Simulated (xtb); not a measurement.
Input for xtb, for 4-methylpentan-2-one in a triplet state (two unpaired electrons; the ground state is a singlet):
```
$ xtb mol.xyz --gfn 1 --uhf 2 --alpb ether --json

# file mol.xyz
19

C     -2.02710707    -1.59725888     0.34700618
C     -1.02880172    -0.45301862     0.56166129
C     -1.64092248     0.88290346     0.19633512
C      0.22064222    -0.69947597    -0.28703456
C      1.24750457     0.39780181    -0.01819008
C      2.62679557     0.06941484    -0.56263552
O      0.86172848     1.64434124    -0.09320444
H     -1.58715923    -2.54675061     0.64155769
H     -2.91896676    -1.42676290     0.94471751
H     -2.31757531    -1.65885591    -0.69948011
H     -0.73359141    -0.43684547     1.61579681
H     -2.13147259     0.85266467    -0.77403501
H     -2.32410619     1.25905767     0.95208232
H     -0.78146328     1.59319678     0.11443064
H     -0.05850937    -0.70929999    -1.35207859
H      0.67275280    -1.66213613    -0.04469136
H      3.30615374     0.87232885    -0.28969154
H      2.62016321    -0.02585255    -1.65484270
H      2.97127975    -0.86767403    -0.13098446
```

What total energy does GFN1-xTB with ALPB(ether) run with xtb give?

-23.7262 Eh

What dipole moment does GFN1-xTB with ALPB(ether) give?

4.11 D

Predict the Mulliken charges in atom order from GFN1-xTB with ALPB(ether).

C1 -0.09, C2 0.02, C3 -0.09, C4 -0.04, C5 0.18, C6 -0.07, O7 -0.51, H8 0.04, H9 0.05, H10 0.04, H11 0.03, H12 0.04, H13 0.05, H14 0.14, H15 0.04, H16 0.03, H17 0.06, H18 0.05, H19 0.03
